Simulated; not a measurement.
A set of 12 reactions (group exchange), with CCSD(T)/CBS values in kJ/mol:

```json
{"reaction": "`C[SiH2]C(=N)N` + `CCO[SiH2]Cl` → `CC(C)O[SiH2]Cl` + `N=C(N)[SiH3]`", "ΔE": "31.7"}
{"reaction": "`S=C[CH2][GeH3]` + `[SiH3][SiH2]Cl` → `Cl[SiH2][SiH2][GeH3]` + `CC=S`", "ΔE": "-30.6"}
{"reaction": "`C[Si](C)(F)[SeH]` + `CBOC` → `CBOCC` + `C[SiH](F)[SeH]`", "ΔE": "35.6"}
{"reaction": "`[NH2][SnH3]` + `FCCF` → `FC[CH](F)[SnH3]` + NH₃", "ΔE": "21.9"}
{"reaction": "`BC1[SiH2][Se]1` + `C/C(F)=C\\F` → `B/C=C(/C)F` + `FC1[SiH2][Se]1`", "ΔE": "11.3"}
{"reaction": "`C[B]([GeH3])[AlH][F]` + `N/C=C\\F` → `N/C=[CH]/[AlH][F]` + `C[B](F)[GeH3]`", "ΔE": "-285.8"}
{"reaction": "`C[CH2][In]([F])[SH]` + `COCO` → `C[O][In]([F])[SH]` + `CCCO`", "ΔE": "-35.1"}
{"reaction": "`CBB(C)F` + `CCSCC` → `CBSCC` + `CCB(C)F`", "ΔE": "-176.2"}
{"reaction": "`[F][SnH2][Br]` + `C[SiH2]C(O)O` → `C[SiH2][SnH2][F]` + `OC(O)Br`", "ΔE": "97.8"}
{"reaction": "`C=C[Se][Si](F)(F)F` + `CC` → `C=C[Se]CC` + `F[SiH](F)F`", "ΔE": "83.1"}
{"reaction": "`CNBCBr` + `[F][InH][F]` → `[CH3][In]([F])[F]` + `NBCBr`", "ΔE": "-80.6"}
{"reaction": "`[AlH2][NH][SiH2][GeH3]` + SiH₄ → `[AlH2][NH][SiH2][SiH3]` + GeH₄", "ΔE": "18.4"}
```

Calculated with an electronic-structure code (gas phase, PBE0-D4/def2-TZVP geometries, no zero-point term in ΔE). CCSD(T)/CBS adds triple-zeta CCSD(T) − MP2 to the extrapolated MP2 energy (def2 sets, frozen cores). This one scheme is used for every species. Double bonds are as drawn, so ΔE can hold a change between cis and trans. Functionals use def2-TZVPP. B3LYP here is the variant with VWN-RPA as its local correlation; programs differ in this. def2 core potentials past Kr. For Br, Ge, In, Se, Sn outer-core shells are correlated without core-valence functions, which leaves a few kJ/mol of doubt a bond. Scalar relativity is left out up to krypton. One conformer a species, not always the lowest.

Give the mean, mean absolute and largest difference (level minus CCSD(T)/CBS, kJ/mol) for: PBE-D4, r2SCAN-D4, PBE0-D4, B3LYP-D4, PBE, PBE0, HF/def2-TZVPP, MP2/def2-TZVPP, SCS-MP2/def2-TZVPP, CCSD/def2-TZVPP, HF/def2-QZVPP, SCS-MP2/def2-QZVPP, HF/CBS(def2), MP2/CBS(def2). (Best estimate.)

Computed: 
```csv
level,mean,mean absolute,largest
PBE-D4,-1.0,6.6,-19.1
r2SCAN-D4,-1.5,4.8,-9.0
PBE0-D4,0.3,5.2,-12.0
B3LYP-D4,0.4,3.4,-7.6
PBE,-1.4,6.3,-18.9
PBE0,-0.1,5.2,-11.8
HF/def2-TZVPP,3.1,7.7,22.2
MP2/def2-TZVPP,-1.7,4.9,-17.6
SCS-MP2/def2-TZVPP,-0.3,3.6,-10.0
CCSD/def2-TZVPP,0.5,2.2,4.9
HF/def2-QZVPP,3.2,8.2,22.8
SCS-MP2/def2-QZVPP,-0.1,2.9,-9.6
HF/CBS(def2),3.3,8.2,22.9
MP2/CBS(def2),-1.4,3.8,-16.4
```

The largest T1 diagnostic in the set is 0.017, for `[F][InH][F]` (customary mark 0.02).

CCSD(T)/CBS is a level of theory with its own doubt, and the functionals carry their triple-zeta basis error, so these figures describe this set and don't rank the functionals.

Wall-clock times of runs on species here (4 to 15 atoms): PBE-D4/def2-TZVPP single point (48 runs), 0.6 to 11 s each on 2 to 4 threads, plus one NVIDIA H100 GPU for 4 of the runs; r2SCAN-D4/def2-TZVPP single point (48 runs), 1.1 to 20 s each on 2 to 4 threads, plus one NVIDIA H100 GPU for 4 of the runs; CCSD(T)/def2-QZVPP single point (6 runs), 10 s to 4.8 min each on 2 threads, plus one NVIDIA H100 GPU for 2 of the runs; PBE0-D4/def2-TZVP vibrational analysis (34 runs), 7.5 s to 6.2 min each on 2 to 4 threads, plus one NVIDIA H100 GPU for one of the runs. They ran on various AMD EPYC, Arm Neoverse and Intel Xeon processors (where recorded). Some hosts and some GPUs were shared, so the times are rough. The program was a development build.
